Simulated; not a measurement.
Q: These are the eigenvalues of the occupied orbitals of an atom or ion with whole-number occupations (hartree). All-electron calculation, scalar-relativistic Kohn-Sham, exchange-only LDA, spin-polarised, spherical densities, point nucleus. Program: a radial shooting solver on a logarithmic mesh with Libxc functionals.

| orbital | eigenvalue |
|---|---|
| 1s up | -4180.109 |
| 1s down | -4180.096 |
| 2s up | -801.1656 |
| 2s down | -801.1579 |
| 2p up | -672.6349 |
| 2p down | -672.6245 |
| 3s up | -221.7989 |
| 3s down | -221.7904 |
| 3p up | -186.0122 |
| 3p down | -186.0030 |
| 3d up | -154.5962 |
| 3d down | -154.5873 |
| 4s up | -75.69203 |
| 4s down | -75.67692 |
| 4p up | -63.88747 |
| 4p down | -63.86996 |
| 4d up | -51.90543 |
| 4d down | -51.88501 |
| 4f up | -39.18710 |
| 4f down | -39.16523 |
| 5s up | -35.10412 |
| 5s down | -34.99858 |
| 5p up | -30.85707 |

Which element is it, and in what charge state? The configuration may be excited. Open shells, if any, are filled with parallel spins first.

A: Z = 91, protactinium, charge +28: Pa28+ in [Kr] 4d10 4f14 5s2 5p1. The list shows which subshells hold electrons but not how many an open one holds; the 1s level, -4180.1 hartree, gives Z - s = 91.4 by -(Z - s)^2/2, which with screening and relativity narrows Z to a few neighbours, and the depths of the outer levels then fix element, charge and occupations together.

Time and hardware: the calculation behind this took 0.27 s of wall time on one thread (processor not recorded).
